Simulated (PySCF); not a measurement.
Compound: C₇H₁₁S (doublet state).
Z-matrix (Å and degrees, GFN2-xTB geometry), rows numbered from 1:
```
C 
S   1  1.7029
C   2  1.8315  1  101.03
C   3  1.5000  2  112.17  1   -84.44
C   4  1.5432  3  126.27  2  -178.53
C   5  1.5369  4   74.28  3   179.17
C   6  1.5373  5   87.46  4   -43.73
C   6  1.5368  5   87.48  4    43.76
H   1  1.0711  2  118.83  3    26.93
H   1  1.0709  2  115.59  3  -179.43
H   3  1.0906  2  105.77  1   155.42
H   3  1.0904  2  107.34  1    38.42
H   5  1.0882  4  116.74  3   -68.14
H   5  1.0880  4  116.71  3    66.43
H   6  1.0837  5  126.97  4   179.95
H   7  1.0879  4  116.78  3   -65.75
H   7  1.0876  4  116.59  3    68.75
H   8  1.0881  4  116.81  3   -68.35
H   8  1.0888  4  116.88  3    66.75
```

The hyperfine couplings belong to this conformer and change with its torsions.

As a line formula: `[CH2]SCC12CC(C1)C2` [radical].

Theory: PySCF 2.14.0, UKS B3LYP, pcH-1 on C H S, non-relativistic, mean-field spin-orbit, GIAO. Geometry: GFN2-xTB, one conformer, isolated molecule. A GFN2-xTB geometry isn't a minimum of the functional, and hyperfine couplings can be far from their values at a DFT geometry. No stability test was run, so a lower SCF solution isn't excluded.

(1) Where do the isotropic ENDOR lines of H10, H9 and H11/H12 fall at 1209.2 mT, to first order?

(2) Which pairs are centred on the nuclear Larmor frequency, and which on half the coupling?

(3) At what field would the lower line of H9 fall to zero frequency?

Results:

(1) ν± = |νn ± a/2|, one line for each electron-spin manifold; νn = |g_N| × 7.62259 MHz/T × B.

```csv
nuclei,isotope,g_N,νn (MHz),a_iso (MHz),lower line (MHz),upper line (MHz)
H10,1H,5.5857,51.48,-47.47,27.75,75.22
H9,1H,5.5857,51.48,-30.68,36.15,66.82
H11/H12,1H,5.5857,51.48,5.07,48.95,54.02
```

(2) Centred on νn, since |a| < 2νn: H10, H9 and H11/H12. No pair has |a| > 2νn.

(3) Where νn = |a|/2, that is B = 15.34 MHz/(5.5857 × 7.62259 MHz/T) = 360 mT, as far as first order holds there.

Means are taken over nuclei equivalent by connectivity, which assumes that they swap fast. H9 and H10 aren't averaged: C1 is flat or nearly so (angle sum 354°), and its turn about the short C1–S2 bond (1.70 Å) is taken as slow.

Time: 2.3 min (grids of density and orbitals included); peak memory 0.99 GiB. Hardware: an Arm Neoverse V2 with one thread, shared host.
